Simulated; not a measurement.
Reactions of BFH2Zn, SMILES `[BH2][Zn][F]`.

Computed with an electronic-structure code on PBE0-D4/def2-TZVP structures; ΔE is electronic, products minus reactants. CCSD(T)/CBS is the MP2 limit (def2-TZVPP, def2-QZVPP) plus CCSD(T) − MP2 in def2-TZVPP, frozen cores. This one scheme is used for every species. Double bonds are as drawn, so ΔE can hold a change between cis and trans. DFT in def2-TZVPP. B3LYP here is the variant with VWN-RPA as its local correlation; programs differ in this. Scalar relativity is left out up to krypton. Each species was taken in one conformer, which may not be the lowest.

```
                                                                                                             reaction  CCSD(T)/CBS(def2) (kJ/mol)
                                                  `[BH2][Zn][F]` + `[SiH3]S/C=C/S` → `[BH2][Zn][S][SiH3]` + `F/C=C\S`                           ?
`[BH2][Zn][F]` + `C[B-]1(F)OC(C(F)(F)F)=CC(C(F)(F)F)=[O+]1` → `[F][Zn-]1[O]C(C(F)(F)F)=CC(C(F)(F)F)=[O+]1` + `BB(C)F`                          38
                                                                      `[BH2][Zn][F]` + `OCF` → `O[CH2][Zn][F]` + `BF`                           ?
                                                                       `[BH2][Zn][F]` + ethanol → `BOCC` + `[F][ZnH]`                        -164
                                                                 `[BH2][Zn][F]` + `C=C(N)O` → `BOC(=C)N` + `[F][ZnH]`                        -138
                                                                    `[BH2][Zn][F]` + `BCCCl` → `BCCB` + `[F][Zn][Cl]`                        -199
                                        `[BH2][Zn][F]` + `CN([SiH3])[SiH2]Cl` → `BN([SiH3])[SiH2]Cl` + `[CH3][Zn][F]`                           ?
                                                                   `[BH2][Zn][F]` + `C=C=CN` → `BNC=C=C` + `[F][ZnH]`                        -167
                                                               `[BH2][Zn][F]` + `O[SiH2]F` → `BO[SiH2]F` + `[F][ZnH]`                        -145
                                                    `[BH2][Zn][F]` + `N[SiH](Cl)CCl` → `BC[SiH](N)Cl` + `[F][Zn][Cl]`                        -224
```

(1) Fill in the missing values. (Best estimate.)

Largest T1 diagnostic: 0.018, for `[F][ZnH]`.

Answers

(1) The program gave: `[BH2][Zn][F]` + `[SiH3]S/C=C/S` → `[BH2][Zn][S][SiH3]` + `F/C=C\S`: +15.1 kJ/mol; `[BH2][Zn][F]` + `OCF` → `O[CH2][Zn][F]` + `BF`: -159.3 kJ/mol; `[BH2][Zn][F]` + `CN([SiH3])[SiH2]Cl` → `BN([SiH3])[SiH2]Cl` + `[CH3][Zn][F]`: -206.1 kJ/mol.

Wall-clock times of runs on species here (3 to 20 atoms): PBE0-D4/def2-TZVPP single point (27 runs), 0.3 to 7 s each on 2 to 11 threads, plus one NVIDIA H100 GPU for 2 of the runs; MP2/def2-QZVPP single point (19 runs), 4.3 to 35 s each on 2 to 11 threads, plus one NVIDIA H100 GPU for one of the runs; PBE0-D4/def2-TZVP relaxation (27 runs), 1.9 s to 2.4 min each on 2 to 11 threads, plus one NVIDIA H100 GPU for 2 of the runs; PBE0-D4/def2-TZVP vibrational analysis (23 runs), 2.1 s to 3.3 min each on 2 to 11 threads, plus one NVIDIA H100 GPU for one of the runs. They ran on various AMD EPYC, Arm Neoverse and Intel Xeon processors (where recorded). Some hosts were shared with other jobs. The program was a development build.
